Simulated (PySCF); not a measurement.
Choosing a molecule for a target property.

Species are written as SMILES; each is one conformer at its optimised geometry, gas phase, non-relativistic unless stated. Electronic properties by PySCF.

The conformers computed, where there is a choice (atom-mapped SMILES and torsion angles):
- `[CH3:1][O:2][C:3]([CH3:4])([CH3:5])[CH3:6]`: C1–O2–C3–C4 62°
- `[F:1][C:2]([F:3])=[C:4]([F:5])[CH2:6][SiH3:7]`: C2–C4–C6–Si7 108°
- `[CH3:1][Si@@H:2]([SH:3])[N:4]([SiH3:5])[SiH3:6]`: C1–Si2–N4–Si5 -58°, H–S3–Si2–C1 164°
- `[CH3:1][CH:2]([CH3:3])[CH2:4][CH2:5][OH:6]`: C1–C2–C4–C5 173°, C2–C4–C5–O6 -175°, H–O6–C5–C4 56°

**Question.** Wanted: HOMO–LUMO gap between 10.7 eV and 11.8 eV (wB97X-D/def2-SVPD) and dipole moment below 2 D (wB97X-D/def2-SVPD), at GFN2-xTB geometries. Which candidate meets both?
A. `CC(C)CCO`
B. `COC(C)(C)C`
C. `C[Si@@H](S)N([SiH3])[SiH3]`
D. `FC(F)=C(F)C[SiH3]`

**Answer.** B. Computed values:
| species | HOMO–LUMO gap | dipole moment |
| --- | --- | --- |
| C[Si@@H](S)N([SiH3])[SiH3] | 10.62 eV | 1.50 D |
| FC(F)=C(F)C[SiH3] | 10.81 eV | 2.14 D |
| COC(C)(C)C | 11.50 eV | 1.29 D |
| CC(C)CCO | 12.03 eV | 1.86 D |

**Question.** Wanted: lowest singlet excitation between 6.4 eV and 7.3 eV (TDDFT wB97X-D/def2-SVPD) and lowest triplet excitation (Tamm–Dancoff) above 5 eV (TDA wB97X-D/def2-SVPD), at GFN2-xTB geometries. Which candidate meets both?
A. `C[Si@@H](S)N([SiH3])[SiH3]`
B. `CC(C)CCO`
C. `COC(C)(C)C`
D. `FC(F)=C(F)C[SiH3]`

**Answer.** B. Computed values:
| species | lowest singlet excitation | lowest triplet excitation (Tamm–Dancoff) |
| --- | --- | --- |
| C[Si@@H](S)N([SiH3])[SiH3] | 6.25 eV | 5.91 eV |
| FC(F)=C(F)C[SiH3] | 6.46 eV | 4.55 eV |
| CC(C)CCO | 7.25 eV | 7.01 eV |
| COC(C)(C)C | 7.45 eV | 7.40 eV |

Timing: 4 timed runs behind this (TDDFT wB97X-D/def2-SVPD; inputs of 12 to 18 atoms) took 53 s to 1.9 min of wall time each, on one thread of Intel Xeon at 2.5 GHz or Intel Xeon at 2.7 GHz (where recorded). Some hosts were shared with other jobs, which can slow a run.
